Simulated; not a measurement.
Input (PBE/6-31G*):

Input:
```yaml
crystal:
  periodic: [false, false, false]
  atoms:
    - {symbol: F, position_ang: [0.66129100, 0.55969500, -0.91586200]}
    - {symbol: H, position_ang: [0.63578800, 0.50609200, -1.85111100]}
    - {symbol: O, position_ang: [-0.64788100, -0.54862400, 0.88881900]}
    - {symbol: H, position_ang: [-0.09629500, -1.12242200, 1.45432000]}
    - {symbol: H, position_ang: [-0.13496500, -0.11661900, 0.11449400]}
    - {symbol: H, position_ang: [-1.17310300, 0.08468800, 1.41449900]}
basis:
  gaussian:
    orbitals: 6-31G*
hamiltonian:
  xc: {name: PBE}
total_charge: 1
output: {forces: true}
```

Output:

```
Functional definition: PBE
integrals: 0.01 GiB planned
455 factors; their error is unknown
mean field: 0.07 GiB planned
mean field evaluation 1: about -4800.7598 eV, gradient 9.9e1 eV
mean field evaluation 2: about -4779.0968 eV, gradient 1.5e2 eV
mean field evaluation 4: about -4815.4578 eV, gradient 3.8e0 eV
mean field evaluation 8: about -4815.4635 eV, gradient 6.9e-3 eV
mean field -4815.46354755 eV, -176.9650213342 hartree, gradient 1.6e-5 eV, S^2 0.000000; 0 other end points of the search recorded, 0 dependent functions left out
the calculation of the forces begins
reference -4815.46356282 eV, -176.9650218952 hartree; 10, 10 occupied and 28, 28 virtual orbitals, 455 factors
Total energy: -4815.46356282 eV, -176.9650218952 hartree
Atom 0 at     0.661291     0.559695    -0.915862 Å, force     0.236590     0.243625     0.987446 eV/Å
Atom 1 at     0.635788     0.506092    -1.851111 Å, force    -0.176842    -0.186232    -0.863285 eV/Å
Atom 2 at    -0.647881    -0.548624     0.888819 Å, force    -0.489172    -0.444274    -0.239650 eV/Å
Atom 3 at    -0.096295    -1.122422     1.454320 Å, force     0.358596    -0.262960     0.362762 eV/Å
Atom 4 at    -0.134965    -0.116619     0.114494 Å, force     0.302830     0.250737    -0.588194 eV/Å
Atom 5 at    -1.173103     0.084688     1.414499 Å, force    -0.232001     0.399104     0.340921 eV/Å
Dipole moment:    -0.244055    -0.204974     0.386098 e Å
```

The dipole moment of an ion depends on the origin.

The geometry given is a B3LYP-D3(BJ)/def2-TZVP minimum.
